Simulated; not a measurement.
Problem. Species: Fr. Configuration: [Rn] 6d0.5 7p0.5 (fractional occupations, a model configuration). Method: scalar-relativistic Kohn-Sham, PBE, spin-polarised, spherical densities, point nucleus; open shells are filled with parallel spins first (spin-orbit coupling, left out, can overturn this in heavy ions); computed with a radial shooting solver on a logarithmic mesh with Libxc functionals. Some entries of the table are withheld. Estimate them.

orbital,occ.,eigenvalue (hartree),<r> (bohr),<r^2> (bohr^2)
1s down,1,-3727.164,0.01479,0.0003051
1s up,1,-3727.164,0.01479,0.0003051
2s up,1,-681.8577,0.06218,0.004594
2s down,1,-681.8576,0.06218,0.004594
2p up,3,-576.0963,0.05719,0.004006
2p down,3,-576.0963,0.05719,0.004006
3s up,1,-168.2204,0.1604,0.02945
3s down,1,-168.2203,0.1604,0.02945
3p up,3,-138.4281,0.1635,0.03102
3p down,3,-138.4281,0.1635,0.03102
3d up,5,-110.4209,0.1484,0.02575
3d down,5,-110.4209,0.1484,0.02575
4s up,1,-40.72676,0.3501,0.1382
4s down,1,-40.72672,0.3501,0.1382
4p up,3,-30.98038,0.3751,0.1597
4p down,3,-30.98035,0.3751,0.1597
4d up,5,-20.44465,0.3914,0.1764
4d down,5,-20.44461,0.3914,0.1764
4f up,7,-9.00838,0.3972,0.1863
4f down,7,-9.00833,0.3972,0.1863
5s up,1,-8.18562,0.7497,0.6283
5s down,1,-8.18546,0.7497,0.6283
5p up,3,-5.31022,0.8475,0.8069
5p down,3,-5.31007,0.8475,0.8069
5d up,5,-2.15232,1.034,(1)
5d down,5,-2.15219,1.034,(2)
6s up,1,(3),1.763,3.485
6s down,1,(4),1.761,3.476
6p up,3,-0.48373,(5),5.761
6p down,3,-0.48049,(6),5.719
7p up,0.5,-0.04443,8.191,75.64
6d up,0.5,-0.03187,6.479,52.30

Solution. 
(1) 5d up <r^2> (bohr^2): 1.221
(2) 5d down <r^2> (bohr^2): 1.221
(3) 6s up eigenvalue (hartree): -1.08061
(4) 6s down eigenvalue (hartree): -1.07942
(5) 6p up <r> (bohr): 2.254
(6) 6p down <r> (bohr): 2.246

The run behind this needed 0.43 s of wall time on one thread (processor not recorded).
